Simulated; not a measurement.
Reactions of `[AlH2][O][SiH3]`.

Calculated with an electronic-structure code (gas phase, PBE0-D4/def2-TZVP geometries, no zero-point term in ΔE). CBS: MP2 limit from def2 TZ/QZ plus the TZ coupled-cluster correction, frozen cores. This one scheme is used for every species, atoms too. Open shells (•) are unrestricted, without spin–orbit coupling. Spin–orbit coupling would lower the free atoms: a little for Al, O, Si. Bonds to Br, Ga are less sure, by a few kJ/mol each and by 10 to 20 or more in all where they break to atoms, as the def2 sets lack core-valence functions. Scalar relativity is left out up to krypton. Each species was taken in one conformer, which may not be the lowest.

(1) Order these by ΔE at CCSD(T)/CBS, lowest first. (Best estimate.)
A. `[AlH2][O][SiH3]` + `[BH2][GaH][O]CC` → `[BH2][AlH][O][SiH3]` + `CC[O][GaH2]`
B. `[AlH2][O][SiH3]` + `CC[SiH2]F` → `C[CH2][AlH][O][SiH3]` + `F[SiH3]`
C. `[AlH2][O][SiH3]` → `[OH][AlH][SiH3]`
D. `[AlH2][O][SiH3]` + `OC(O)Br` → `[SiH3][O][AlH][Br]` + `OCO`
E. `[AlH2][O][SiH3]` → `[O][AlH2]`• + `[SiH3]`•
F. `[AlH2][O][SiH3]` + `F[C](F)F`• → `[AlH][O][SiH3]`• + `FC(F)F`
G. `[AlH2][O][SiH3]` + `[SiH3]`• → `[AlH][O][SiH3]`• + SiH₄
H. `[AlH2][O][SiH3]` → Al• + 5 H• + O• + Si•

Largest T1 diagnostic: 0.018, for `[O][AlH2]`•.

## Answers

(1) D (-217.8 kJ/mol), F (-104.8 kJ/mol), G (-32.8 kJ/mol), B (+9.3 kJ/mol), A (+25.9 kJ/mol), C (+101.0 kJ/mol), E (+570.0 kJ/mol), H (+2530.6 kJ/mol).

Wall-clock times of runs on species here (4 to 14 atoms): PBE0-D4/def2-TZVP relaxation (17 runs), 2 to 61 s each on 2 to 4 threads, plus one NVIDIA H100 GPU for 2 of the runs; PBE0-D4/def2-TZVP vibrational analysis (15 runs), 7.5 s to 3.3 min each on 2 to 4 threads, plus one NVIDIA H100 GPU for one of the runs. They ran on various AMD EPYC, Arm Neoverse and Intel Xeon processors (where recorded). Some hosts and some GPUs were shared, and the program was a development build.
